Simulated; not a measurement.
Reactions of C₄H₁₀O₃, SMILES `OCCOCCO`.

Computed with an electronic-structure code on PBE0-D4/def2-TZVP structures; ΔE is electronic, products minus reactants. CCSD(T)/CBS adds triple-zeta CCSD(T) − MP2 to the extrapolated MP2 energy (def2 sets, frozen cores). This one scheme is used for every species. One conformer a species, not always the lowest.

Question: Order these by ΔE at CCSD(T)/CBS, lowest first. (Best estimate.)
A. `OCCOCCO` + `CCCCCCC` → `CCCCCCCCO` + `COCCO`
B. `OCCOCCO` + `O[SiH3]` → `OCC[SiH2]O` + `OCCO`
C. `OCCOCCO` + `N[SiH3]` → `OCCN[SiH3]` + `OCCO`
D. `OCCOCCO` → `COC(OC)OC`

Answer: B (-82.8 kJ/mol), C (-3.2 kJ/mol), A (+8.3 kJ/mol), D (+22.4 kJ/mol).

Largest T1 diagnostic: 0.011, for `COC(OC)OC`.

Wall times of runs on species here: PBE0-D4/def2-TZVP relaxation (10 runs), 4 to 54 s each. They ran on 2 to 5 threads of various AMD EPYC and Arm Neoverse processors (where recorded), plus one NVIDIA H100 GPU for 5 of the runs. Some shared hosts and GPUs; development build.
